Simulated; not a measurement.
Calculated with an electronic-structure code (gas phase, PBE0-D4/def2-TZVP geometries, no zero-point term in ΔE). CCSD(T)/CBS is the MP2 limit (def2-TZVPP, def2-QZVPP) plus CCSD(T) − MP2 in def2-TZVPP, frozen cores. This one scheme is used for every species. DFT in def2-TZVPP. B3LYP here is the variant with VWN-RPA as its local correlation; programs differ in this. One conformer a species, not always the lowest.

Consider the formal exchange of groups at the Si–B bond: `CB[SiH](O)Cl` + SiH₄ → `O[SiH]([SiH3])Cl` + `BC`.

`CB[SiH](O)Cl`:

Cartesian coordinates in Å:
```
C 0.375 -0.166 1.609
B -0.009 0.830 0.483
Si -0.386 0.258 -1.404
O -0.896 -1.290 -1.614
Cl 1.512 0.517 -2.222
H 1.079 0.235 2.341
H -0.573 -0.304 2.160
H 0.695 -1.162 1.296
H -0.069 2.000 0.742
H -1.327 1.064 -2.213
H -0.401 -1.985 -1.178
```

SiH₄:

Z-matrix (Å, degrees):
```
Si
H 1 1.485
H 1 1.485 2 109.5
H 1 1.485 2 109.5 3 -120.0
H 1 1.485 2 109.5 3 120.0
```

`O[SiH]([SiH3])Cl`:

```xyz
9

O     0.966   -0.747   -1.496
Si    0.844    0.154   -0.132
Si   -1.324   -0.118    0.693
Cl    1.144    2.156   -0.554
H     1.801   -0.748   -1.968
H     1.918   -0.193    0.834
H    -1.578   -1.546    1.020
H    -2.303    0.343   -0.324
H    -1.468    0.698    1.927
```

`BC`:

```xyz
7

B     0.148    0.855    0.142
C    -0.046   -0.653   -0.152
H     0.749    1.221    1.111
H    -0.356    1.688   -0.558
H     0.722   -1.309    0.260
H    -0.976   -0.901    0.393
H    -0.241   -0.902   -1.196
```

```tsv
level	ΔE (kJ/mol)	difference from CCSD(T)/CBS
PBE-D4	-12.5	0.0
r2SCAN-D4	-11.9	0.6
PBE0-D4	-14.2	-1.7
B3LYP-D4	-11.7	0.8
ωB97X-V	-12.6	-0.1
ωB97M-V	-10.9	1.6
B2PLYP	-12.1	0.4
PBE	-13.3	-0.8
r2SCAN	-12.3	0.2
PBE0	-15.0	-2.5
B3LYP	-12.7	-0.2
HF/def2-TZVPP	-14.2	-1.7
MP2/def2-TZVPP	-10.8	1.7
SCS-MP2/def2-TZVPP	-10.3	2.2
CCSD/def2-TZVPP	-10.8	1.7
CCSD(T)/def2-TZVPP	-10.2	2.3
HF/def2-QZVPP	-14.5	-2.0
MP2/def2-QZVPP	-12.2	0.3
SCS-MP2/def2-QZVPP	-11.7	0.8
HF/CBS(def2)	-14.6	-2.1
MP2/CBS(def2)	-13.1	-0.6
CCSD/CBS(def2)	-13.2	-0.7
CCSD(T)/CBS	-12.5	0
```

Largest T1 diagnostic among the species: 0.012.

In def2-TZVPP, CCSD(T) changes the Hartree–Fock value by +4.0 kJ/mol (the triples alone add +0.6 kJ/mol) and MP2 changes it by +3.4 kJ/mol.

CCSD(T)/CBS has its own doubt, a few kJ/mol and more with outer-core shells, so smaller differences from it don't rank the levels.

Wall times of runs on species here (5 to 11 atoms): PBE-D4/def2-TZVPP single point (4 runs), 0.6 to 4.1 s each on 2 to 4 threads; B97M-V/def2-TZVPP single point (3 runs), 2 to 18 s each on 2 threads; B3LYP-D4/def2-TZVPP single point (4 runs), 0.65 to 8.5 s each on 2 to 4 threads; CCSD(T)/def2-QZVPP single point (2 runs), 6.5 to 12 s each on 2 threads, plus one NVIDIA H100 GPU for one of the runs; MP2/def2-QZVPP single point (2 runs), 24 to 32 s each on 2 to 4 threads; CCSD(T)/def2-TZVPP single point (4 runs), 1 s to 3 min each on 2 to 4 threads. The processor was Arm Neoverse V1 (where recorded). Some hosts and some GPUs were shared, so the times are rough. The program was a development build.
